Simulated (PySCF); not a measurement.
Does the structure fit the spectrum?

A compound C7H6N2 gives the data below (simulated from a calculation) and was assigned the structure `C#Cc1cnncc1C`.

¹³C{¹H} NMR (computed): δ 151.7 (C), 151.6 (CH), 134.9 (CH), 128.7 (CH), 101.9 (C), 85.5 (C), 5.8 (CH3).

¹H NMR (500 MHz, computed): δ 9.39 (d, 1H), 7.50 (d, 1H), 7.32 (m, 1H), 2.41 (s, 3H).

PySCF calculation with GIAO PBE0/pcSseg-1 shieldings and geometry from GFN2-xTB; no solvent, a single conformation, non-relativistic, fast rotation and ring inversion assumed for equivalent nuclei.

References, each an isolated molecule treated in the same way: TMS for ¹H (σ = 31.72 ppm) and ¹³C (σ = 186.93 ppm).

Q: Compare with the shifts computed for the proposed structure, pairing carbons in order of shift.

A: Atom-mapped SMILES (the numbers label the heavy atoms): `[CH:1]#[C:2][c:3]1[cH:4][n:5][n:6][cH:7][c:8]1[CH3:9]`. Hydrogens are named by the atom that carries them.

```tsv
atom	computed for proposal	given list	difference
C4	156.5	151.7	+4.8
C7	155.9	151.6	+4.3
C8	143.4	134.9	+8.5
C3	124.5	128.7	-4.2
C1	101.2	101.9	-0.7
C2	83.6	85.5	-1.9
C9	20.0	5.8	+14.2
```

The rms difference is 6.9 ppm and the largest +14.2 ppm at C9 (methyl carbon on an aromatic ring). The carbon types in order of shift don't match either: CH, CH, C, C, CH, C, CH3 for the proposal against C, CH, CH, CH, C, C, CH3 in the data. The proposal doesn't fit.

Q: Which isomer fits?

A: `InChI=1S/C7H6N2/c1-2-4-7-5-3-6-8-9-7/h3,5-6H,1H3`.

Carbon types of the structure: 3 × C, 3 × CH, 1 × CH3, which accounts for all hydrogens. δC 151.6: aromatic CH next to a ring nitrogen; the adjacent pyridine-type nitrogen withdraws density from it. δC 134.9, 128.7: aromatic CH; the aromatic region. δC 101.9, 85.5: alkyne carbon; the triple bond shields along its axis, which puts it between sp3 and sp2 carbons. δH 9.39: hydrogen on an aromatic CH next to a ring nitrogen; ring current plus the neighbouring ring nitrogen.

Other isomers checked: [H]/N=C1\Cc2cnccc21 (rms 29.8 ppm); C=N[C@@H]1C=CC(C#N)=C1 (rms 34.2 ppm).

The shifts were computed for this structure.

Shifts are as computed. Against solution values, carbons near 30 ppm lie about +3 ppm off and those near 130 ppm about +5 ppm. Of 1211 compounds with measured shifts, 218 miss one by over three times the rms of a fit or turn the order of signals round; such compounds aren't used in these exercises. No couplings were computed; multiplicities are counted from neighbouring protons, with m where these are inequivalent, close in shift, in a saturated or five-membered ring or joined by F or P, and br s for small geminal =CH2 splittings.

Timing: 4 timed runs behind this (PBE0/pcSseg-1 NMR shielding; inputs of 15 atoms) needed 22 s to 1.8 min of wall time each, on one thread of Arm Neoverse N1 or Intel Xeon at 2.5 GHz (where recorded). Some hosts were shared with other jobs.
